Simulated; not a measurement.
Reactions of CH$_{7}$FSSi$_{2}$, SMILES `FC([SiH3])[SiH2]S`.

Program: an electronic-structure code. Geometries: PBE0-D4/def2-TZVP. ΔE: electronic, gas phase. CBS: MP2 limit from def2 TZ/QZ plus the TZ coupled-cluster correction, frozen cores. This one scheme is used for every species. DFT in def2-TZVPP. Elements past krypton have def2 core potentials. For Ge, Zr outer-core shells are correlated without core-valence functions, which leaves a few kJ/mol of doubt a bond. Scalar relativity is left out up to krypton. Each species was taken in one conformer, which may not be the lowest.

```tsv
reaction	CCSD(T)/CBS(def2) (kJ/mol)
`FC([SiH3])[SiH2]S` + `C#CF` → `C#C[SiH2]S` + `FC(F)[SiH3]`	-124
`FC([SiH3])[SiH2]S` + `[OH][AlH2]` → `[AlH2][O][SiH2]S` + `FC[SiH3]`	-129
`FC([SiH3])[SiH2]S` + CH₃OH → `CO[SiH2]S` + `FC[SiH3]`	?
`FC([SiH3])[SiH2]S` + `BO` → `BO[SiH2]S` + `FC[SiH3]`	?
`FC([SiH3])[SiH2]S` + H₂ → `[SiH3]S` + `FC[SiH3]`	-24
`FC([SiH3])[SiH2]S` + `[F][Zr]([SH])([Cl])[Cl]` → `F[SiH2]C(F)[SiH3]` + `[SH][Zr]([SH])([Cl])[Cl]`	?
`FC([SiH3])[SiH2]S` + `CN[SiH](O)O` → `CN([SiH3])[SiH](O)O` + `FC[SiH2]S`	-61
`FC([SiH3])[SiH2]S` + `C[NH][GeH3]` → `C[N]([SiH3])[GeH3]` + `FC[SiH2]S`	-68
`FC([SiH3])[SiH2]S` + `C=C[Si](N)(O)Cl` → `C=C[Si](N)(Cl)O[SiH3]` + `FC[SiH2]S`	-119
`FC([SiH3])[SiH2]S` + `C=C[SiH2]O` → `C=C[SiH2]O[SiH3]` + `FC[SiH2]S`	-118
```

Problem. Fill in the missing values. (Estimate.)

Solution. Computed: `FC([SiH3])[SiH2]S` + CH₃OH → `CO[SiH2]S` + `FC[SiH3]`: -101.9 kJ/mol; `FC([SiH3])[SiH2]S` + `BO` → `BO[SiH2]S` + `FC[SiH3]`: -97.6 kJ/mol; `FC([SiH3])[SiH2]S` + `[F][Zr]([SH])([Cl])[Cl]` → `F[SiH2]C(F)[SiH3]` + `[SH][Zr]([SH])([Cl])[Cl]`: +4.9 kJ/mol.

Largest T1 diagnostic: 0.017, for `[SH][Zr]([SH])([Cl])[Cl]`.

Wall times of runs on species here (2 to 15 atoms): PBE0-D4/def2-TZVPP single point (25 runs), 0.05 to 20 s each on 2 to 4 threads, plus one NVIDIA H100 GPU for 3 of the runs; PBE0-D4/def2-TZVP vibrational analysis (19 runs), 0.15 s to 9.5 min each on 2 to 4 threads, plus one NVIDIA H100 GPU for one of the runs. They ran on various AMD EPYC, Arm Neoverse and Intel Xeon processors (where recorded). Some hosts and some GPUs were shared with other jobs. The program was a development build.
